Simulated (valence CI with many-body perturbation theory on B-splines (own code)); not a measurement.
# Rf⁷¹⁺: E2, M1 decay

Method: valence CI with perturbative core correlation (CI+MBPT): five valence electrons over a frozen Dirac-Fock core [Ar] 3d10, a basis of 9 s, 9 p, 8 d, 6 f, 3 g, 1 h functions for each j, with the one-electron correlation potential Σ1 (screened to all orders), the two-electron term Σ2, the three-electron term Σ3, Breit, model QED; selected single and double excitations, second order for the rest (own B-spline code, finite nucleus).

The last digits are not significant, and no measured levels were compared; by estimate large intervals hold to a few tenths of a per cent, small ones and those within an open d or f shell to about a per cent. Among the levels kept, up to 550 cm⁻¹ of a level comes from second order outside the variational space, and about a tenth of that is noise between levels of different J, which matters for small intervals.

Lines 1 to 20 of 20 in falling wavelength, among levels below 1312.5 eV, chosen from the decays that carry over 1 % of a level's rate. Wavelengths and rates use the calculated energies. Electric multipoles are in the length gauge, E1 and E2 with the static RPA response of the core. S is in atomic units (e²a₀⁴ for E2 and M2, e²a₀⁶ for E3), for M1 in squared Bohr magnetons. Weak lines are less certain than strong ones. Lines between different terms over intervals too small for the method are left out, as are lines whose strength nearly cancels. The highest levels of a list are the least certain.

Levels are named by their leading jj configuration (3d3/2^4 stands for four electrons in 3d with j = 3/2), which in mixed levels can hold well under half, so a name can repeat and another be missing. Letters in brackets count levels of one name in rising energy.

```
λ vac (Å)                               Upper                           Lower  Type   A (s⁻¹)  S (a.u.)
    105.0      (4s^2 4p1/2 4p3/2 4d5/2) J=9/2  (4s^2 4p1/2 4p3/2 4d3/2) J=7/2    M1  9.45e+06  4.05e+00
    21.04  (4s^2 4p1/2 4p3/2 4d5/2) J=7/2 [a]      (4s^2 4p1/2^2 4d5/2) J=5/2    M1  1.09e+09  3.02e+00
    20.71      (4s^2 4p1/2 4p3/2 4d5/2) J=9/2      (4s^2 4p1/2^2 4d5/2) J=5/2    E2  1.94e+08  6.61e-03
    20.60  (4s^2 4p1/2 4p3/2 4d3/2) J=5/2 [a]      (4s^2 4p1/2^2 4d3/2) J=3/2    M1  5.91e+08  1.15e+00
    20.54  (4s^2 4p1/2 4p3/2 4d3/2) J=1/2 [a]      (4s^2 4p1/2^2 4d3/2) J=3/2    M1  1.20e+09  7.68e-01
    20.52          (4s^2 4p1/2 4p3/2^2) J=3/2      (4s^2 4p1/2^2 4p3/2) J=3/2    M1  1.88e+09  2.42e+00
    20.52          (4s^2 4p1/2 4p3/2^2) J=3/2      (4s^2 4p1/2^2 4p3/2) J=3/2    E2  1.07e+08  1.39e-03
    20.49                (4s^2 4p3/2^3) J=3/2      (4s^2 4p1/2 4p3/2^2) J=1/2    M1  4.65e+08  5.93e-01
    20.30      (4s^2 4p1/2 4p3/2 4d3/2) J=7/2      (4s^2 4p1/2^2 4d3/2) J=3/2    E2  2.25e+08  5.52e-03
    20.26          (4s^2 4p1/2 4p3/2^2) J=5/2      (4s^2 4p1/2^2 4p3/2) J=3/2    E2  3.67e+08  6.71e-03
    20.26          (4s^2 4p1/2 4p3/2^2) J=5/2      (4s^2 4p1/2^2 4p3/2) J=3/2    M1  3.15e+08  5.83e-01
    20.11                (4s^2 4p3/2^3) J=3/2      (4s^2 4p1/2 4p3/2^2) J=5/2    E2  5.83e+08  6.84e-03
    20.11                (4s^2 4p3/2^3) J=3/2      (4s^2 4p1/2 4p3/2^2) J=5/2    M1  4.92e+08  5.93e-01
    19.88          (4s^2 4p1/2 4p3/2^2) J=1/2      (4s^2 4p1/2^2 4p3/2) J=3/2    M1  1.00e+09  5.84e-01
    19.88          (4s^2 4p1/2 4p3/2^2) J=1/2      (4s^2 4p1/2^2 4p3/2) J=3/2    E2  2.98e+08  1.65e-03
    19.85                (4s^2 4p3/2^3) J=3/2      (4s^2 4p1/2 4p3/2^2) J=3/2    M1  1.98e+09  2.29e+00
    11.74  (4s 4p1/2^2 4p3/2 4d3/2) J=5/2 [a]      (4s^2 4p1/2^2 4p3/2) J=3/2    E2  1.75e+09  2.09e-03
    11.65      (4s 4p1/2^2 4p3/2 4d3/2) J=7/2      (4s^2 4p1/2^2 4p3/2) J=3/2    E2  3.23e+09  4.94e-03
    10.09                (4s^2 4p3/2^3) J=3/2      (4s^2 4p1/2^2 4p3/2) J=3/2    E2  2.38e+08  8.88e-05
    9.475      (4s^2 4p1/2 4p3/2 4f5/2) J=1/2      (4s^2 4p1/2^2 4p3/2) J=3/2    E2  1.21e+10  1.65e-03
```

The calculation behind this needed 4.1 min (wall time) on one thread of Arm Neoverse V1. The host was shared, so the time is rough.
